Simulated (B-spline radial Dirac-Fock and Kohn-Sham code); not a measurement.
## Core and valence levels of Th⁺

System: Th⁺, 1s2 2s2 2p6 3s2 3p6 3d10 4s2 4p6 4d10 4f14 5s2 5p6 5d10 6s2 6p6 6d1 7s2, inside a Watson sphere of charge -1 and radius 2.4 Å (a model of the Madelung potential; inside it an electron's potential energy is raised by 6.0 eV); nuclear rms radius 5.7848 fm (A = 232).

Input of the calculation (task.json; shells as n, l, electrons):

```json
{"items": [{
  "Z": 90,
  "q": 1,
  "cfg": [[1, 0, 2], [2, 0, 2], [2, 1, 6], [3, 0, 2], [3, 1, 6], [3, 2, 10], [4, 0, 2], [4, 1, 6], [4, 2, 10], [4, 3, 14], [5, 0, 2], [5, 1, 6], [5, 2, 10], [6, 0, 2], [6, 1, 6], [6, 2, 1], [7, 0, 2]],
  "A": 232,
  "rrms": 5.7848,
  "watson": [-1, 2.4],
  "do": ["binding"]
}]}
```

Command: `python xray_run.py task.json out`

Calculated with a radial atomic solver, using ΔSCF Dirac-Fock with Breit, self-energy and vacuum polarisation, finite nucleus, configuration average. The model has no electron correlation. Energies are counted from the vacuum level.

All terms are in eV, carry their sign (relaxation lowers the binding energy) and add up to the binding energy; ⟨r⟩ is the mean radius of the orbital in the initial state.

```
  subshell  −ε (Koopmans)  relaxation    Gaunt  retardation      QED  binding energy  ⟨r⟩ (bohr)
    K (1s)       110437.6     -102.60  -491.76        47.31  -236.79        109653.8       0.014
   L1 (2s)        20643.4      -61.31   -58.89         4.51   -38.58         20489.2       0.058
L2 (2p1/2)        19863.7      -67.02   -99.74         9.72    -2.57         19704.1       0.048
L3 (2p3/2)        16426.6      -61.33   -63.92        15.02    -4.87         16311.6       0.057
   M1 (3s)         5257.0      -34.41   -11.38         0.84    -9.05          5203.0       0.152
M2 (3p1/2)         4903.9      -35.96   -19.48         1.56    -0.85          4849.2       0.143
M3 (3p3/2)         4108.2      -32.84   -11.99         2.99    -1.27          4065.1       0.161
M4 (3d3/2)         3548.1      -36.48    -8.61         0.82     0.68          3504.5       0.139
M5 (3d5/2)         3386.1      -35.44    -5.97         0.90     0.27          3345.9       0.144
   N1 (4s)         1368.0      -15.63    -2.46         0.18    -2.35          1347.7       0.331
N2 (4p1/2)         1208.9      -15.76    -4.38         0.33    -0.15          1189.0       0.330
N3 (4p3/2)         1001.2      -14.13    -2.38         0.69    -0.26           985.1       0.365
N4 (4d3/2)          745.7      -14.35    -1.26         0.09     0.22           730.4       0.363
N5 (4d5/2)          707.0      -13.86    -0.64         0.11     0.12           692.7       0.374
N6 (4f5/2)          370.4      -14.54     0.24        -0.11     0.19           356.2       0.367
N7 (4f7/2)          360.7      -14.28     0.52        -0.10     0.16           347.0       0.372
   O1 (5s)          316.9       -6.17    -0.44         0.02    -0.53           309.8       0.702
O2 (5p1/2)          253.8       -5.95    -0.81         0.05     0.01           247.1       0.733
O3 (5p3/2)          206.4       -5.29    -0.36         0.13    -0.02           200.8       0.808
O4 (5d3/2)          110.4       -4.72    -0.05        -0.01     0.07           105.7       0.914
O5 (5d5/2)          103.2       -4.53     0.05         0.00     0.06           98.82       0.941
   P1 (6s)          58.22       -1.92    -0.06         0.00    -0.10           56.14       1.552
P2 (6p1/2)          37.63       -1.79    -0.11         0.00     0.01           35.74       1.719
P3 (6p3/2)          28.90       -1.46    -0.04         0.02     0.01           27.43       1.927
 P4,5 (6d)           7.18       -0.62     0.02         0.00     0.02            6.59       2.916
   Q1 (7s)           6.01       -0.22    -0.01         0.00    -0.01            5.78       4.097
```

For the deepest level, K (1s), the Breit terms make up -0.405 % of the binding energy, QED -0.216 % and orbital relaxation -0.094 %.

Spin-orbit splittings: 2p 3392.6 eV, 3p 784.1 eV, 3d 158.6 eV, 4p 203.8 eV, 4d 37.68 eV, 4f 9.24 eV, 5p 46.27 eV, 5d 6.87 eV.
